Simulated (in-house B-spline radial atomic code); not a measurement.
**Ionising the francium ion Fr⁵⁷⁺ with different functionals**

Computed with a B-spline radial code for spherical atoms: scalar-relativistic (spin-free X2C) Hamiltonian, Fermi nucleus of rms radius 5.6951 fm, spin-polarised at highest spin, spherical fractional occupations for the functionals. The ionisation energy is the difference of two self-consistent energies, [Ar] 3d10 4s2 → [Ar] 3d10 4s1, without Breit or QED terms; ε is the level of the shell that loses the electron (its least bound occupied spin orbital). There is no spin-orbit coupling in this Hamiltonian.

```
   method                    rung  ΔSCF (eV)  -ε(4s) (eV)
 LDA VWN5                     LDA     3842.9       3809.4
     AM05                     GGA     3840.4       3807.5
     RPBE                     GGA     3843.1       3807.9
     BLYP                     GGA     3843.6       3809.8
     SCAN                meta-GGA     3837.3       3808.9
BHandHLYP           global hybrid     3839.1       3822.3
CAM-B3LYP  range-separated hybrid     3842.1       3817.1
```

Question: Among the functionals, which spreads more, the ΔSCF values or the orbital energies?

Answer: The orbital energies: ΔSCF values span about 6.3 eV and the orbital energies 14.8 eV.

Question: How do they compare with the NIST value?

Answer: NIST lists 3828 eV ± 6 (tabulated theory, ground level to ground level). Errors run from +9.3 to +15.6 eV. The correlated functionals all miss on the same side by more than they spread, so the cause is common to them (Breit-QED terms, or a listed next ion that isn't the cheapest removal here) and closeness doesn't rank the functionals.

Timing: 7 timed runs behind this needed 0.24 to 0.89 s of wall time each (median 0.3 s), on one thread (processor not recorded).
